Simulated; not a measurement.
Computed with an electronic-structure code on PBE0-D4/def2-TZVP structures; ΔE is electronic, products minus reactants. CBS: MP2 limit from def2 TZ/QZ plus the TZ coupled-cluster correction, frozen cores. This one scheme is used for every species. DFT in def2-TZVPP. B3LYP here is the variant with VWN-RPA as its local correlation; programs differ in this. For Ga outer-core shells are correlated without core-valence functions, which leaves a few kJ/mol of doubt a bond. Scalar relativity is left out up to krypton. Each species was taken in one conformer, which may not be the lowest.

Consider the hydrogenolysis of a Ga–O bond: `[BH2][GaH][O]CC` + H₂ → `[BH2][GaH2]` + `CCO`.

```tsv
level	ΔE (kcal/mol)	difference from CCSD(T)/CBS
PBE-D4	11.5	-1.4
r2SCAN-D4	12.4	-0.5
B3LYP-D4	12.5	-0.4
ωB97X-V	11.4	-1.5
ωB97M-V	11.0	-1.9
B2PLYP	12.2	-0.7
PBE	9.9	-3.0
r2SCAN	11.9	-1.0
PBE0	8.6	-4.3
HF/def2-TZVPP	7.4	-5.5
MP2/def2-TZVPP	14.8	1.9
HF/def2-QZVPP	7.5	-5.4
MP2/def2-QZVPP	14.9	2.0
SCS-MP2/def2-QZVPP	13.8	0.9
HF/CBS(def2)	7.5	-5.4
CCSD/CBS(def2)	11.5	-1.4
CCSD(T)/CBS	12.9	0
```

Largest T1 diagnostic among the species: 0.014.

The D4 term adds +2.4 kcal/mol with B3LYP and +1.4 kcal/mol with PBE0; it sums over pairs of atoms, weighted by their polarisabilities, and B3LYP, whose exchange is more repulsive, gets the larger term. In def2-TZVPP, CCSD(T) changes the Hartree–Fock value by +5.3 kcal/mol (the triples alone add +1.4 kcal/mol) and MP2 changes it by +7.3 kcal/mol.

CCSD(T)/CBS has its own doubt, a few kJ/mol and more with outer-core shells, so smaller differences from it don't rank the levels.

Wall-clock times of runs on species here (2 to 9 atoms): CCSD(T)/def2-QZVPP single point, 0.15 s; PBE0-D4/def2-TZVP vibrational analysis (3 runs), 0.15 to 63 s each. They ran on 2 threads of Arm Neoverse V1 (where recorded). Some hosts were shared with other jobs. The program was a development build.
